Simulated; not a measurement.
Values are calculated unless marked as measured or tabulated.
Q: The mean radii <r> (bohr) of the occupied orbitals of an atom or ion are listed with their occupations. Code: a radial shooting solver on a logarithmic mesh with Libxc functionals. Model: scalar-relativistic Kohn-Sham, LDA (Slater exchange, VWN5 correlation), spin-polarised, spherical densities, finite nucleus; Fermi nuclear charge, rms radius of each element as measured or else 0.836 A^(1/3) + 0.57 fm.

orbital  occ.      <r>
1s up       1  0.01411
1s down     1  0.01411
2s up       1  0.05887
2s down     1  0.05886
2p up       3  0.05439
2p down     3  0.05437
3s up       1   0.1448
3s down     1   0.1449
3p up       3   0.1459
3p down     3   0.1460
3d up       1   0.1301

Name the element and its charge. Open shells, if any, are filled with parallel spins first.

A: Z = 90, thorium, charge +71: Th71+ in [Ar] 3d1. The 1s radius gives Z: for a bare nucleus <r> = (2 gamma + 1)/(2Z) with gamma = sqrt(1 - (Z/c)^2), 0.01393 bohr for Z = 90, and screening makes it slightly larger (0.01411 here). The occupations add up to 19, and the charge is Z minus that.

Timing: the run behind this took 0.13 s (wall time) on one thread (processor not recorded).
